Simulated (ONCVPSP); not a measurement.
# Pseudopotentials across the periodic table

Generated with ld1.x 7.5 (TM, RRKJ, ultrasoft, PAW), atompaw 4.2 or ONCVPSP 4.0.1. The cutoff is in Ry: for ld1.x and atompaw files where the sum of valence levels is converged to 10 mRy in a Bessel basis, for ONCV files where the hardest occupied wave has 1 mHa per electron of residual kinetic energy. The error is the largest all-electron minus pseudo excitation energy over each file’s own test configurations (ionisations up to +4, promotions, holes and added fractions of an electron), all of which were solved. The labels leave out finer settings (local radius, basis sizes, second energies), which also bear on the numbers. Spin-polarised tests are not counted. The rows are a selection from randomly drawn settings: files with unsolved tests, undetermined cutoffs or missed reference levels are left out.

A true bound ghost makes a file unfit for plane-wave use even where its test errors are small: the radial tests pick states by their node count and pass the ghost by.

| element | potential | cutoff (Ry) | largest error (meV) | bound ghosts |
| --- | --- | --- | --- | --- |
| Ar | ONCV, PBE, fully relativistic, rc 0.65/0.65 (sp), local smoothed, core correction no, reference 2s2 2p6 3s2 3p6, qcut 17.8/18.6, projectors 3/2 | 336 | +814 | none |
| Sb | ONCV, Wu-Cohen, scalar-relativistic, rc 1.45/1.35/1.35 (spd), local d, core correction no, reference 4s2 4p6 4d10 5s2 5p3, qcut 9.5/8.4/12.8, projectors 2/2/0 | 99 | -25 | none |
| Ra | ONCV, PBEsol, fully relativistic, rc 4.36/3.45/3.50 (spd), local smoothed, core correction yes, reference 6s2 6p6 7s1, qcut 3.3/4.4/3, projectors 2/2/2 | 9 | -6.3 | none |
| Pa | ONCV, BLYP, scalar-relativistic, rc 3.40/2.05/3.40/1.90 (spdf), local smoothed, core correction yes, reference 5f1 6p6 6d2 7s2, qcut 1.6/3.8/5/10.2, projectors 2/1/2/2 | 72 | -297 | s |
| Lr | ONCV, LDA (Perdew-Zunger), scalar-relativistic, rc 1.95/2.35/3.65 (spd), local smoothed, core correction yes, reference 6s2 6p6 6d1 7s1, qcut 6.9/5/4.5, projectors 2/2/2 | 32 | -258 | none |

Problem. Fill in the row for U: ONCV, PBEsol, scalar-relativistic, rc 2.25/2.60/4.00/1.70 (spdf), local smoothed, core correction yes, reference 5f3 6s2 6p6 6d1 7s1.75 7p0.25, qcut 6.4/4.1/4.4/11.5, projectors 2/2/2/2.

Solution. cutoff 88 Ry, largest error -71 meV, bound ghosts: none.

Problem. Fill in the row for Mn: ONCV, Wu-Cohen, fully relativistic, rc 1.56/1.50/2.40 (spd), local smoothed, core correction yes, reference 3s2 3p6 3d5 4s2, qcut 10.6/10.5/9.5, projectors 3/2/2.

Solution. cutoff 61 Ry, largest error +1078 meV, bound ghosts: none.

Run times: 7 timed runs behind this took 4.8 to 12 s of wall time each (median 7.1 s), on one thread (processor not recorded).
